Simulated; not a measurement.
All-electron atom: Sn II in [Kr] 4d10 5s2 5p1. All-electron calculation, scalar-relativistic Kohn-Sham, r2SCAN, spin-polarised, spherical densities, finite nucleus; open shells are filled with parallel spins first (spin-orbit coupling, left out, can overturn this in heavy ions); meta-GGA in the generalised Kohn-Sham scheme; Fermi nuclear charge, rms radius 4.6519 fm. Program: a radial shooting solver on a logarithmic mesh with Libxc functionals.

Radial electron density D(r) = 4 pi r^2 rho(r):

```
   r/bohr * D(r) (the largest magnitude, 80.2, reaches the edge; | marks zero)
 0.002409 |    *
 0.003213 |       *
 0.004285 |           *
 0.005761 |                *
 0.007684 |                        *
  0.01025 |                                *
  0.01367 |                                       *
  0.01838 |                                           *
  0.02451 |                                          *
  0.03269 |                                       *
  0.04361 |                                      *
  0.05863 |                                            *
  0.07819 |                                                      *
   0.1043 |                                                      *
   0.1391 |                                           *
    0.187 |                                       *
   0.2494 |                                             *
   0.3327 |                                       *
   0.4437 |                   *
   0.5966 |             *
   0.7957 |               *
    1.061 |           *
    1.415 |    *
    1.903 | *
    2.538 |*
    3.385 *
    4.515 *
     6.07 *
    8.096 *
```

D(r) has 4 maxima, at r = 0.0204, 0.0903, 0.264, 0.783 bohr, and minima at 0.0399, 0.173, 0.569 bohr, inside which lie 1.99, 11.16, 28.94 electrons.

Time and hardware: the run behind this took 0.22 s of wall time on one thread (processor not recorded).
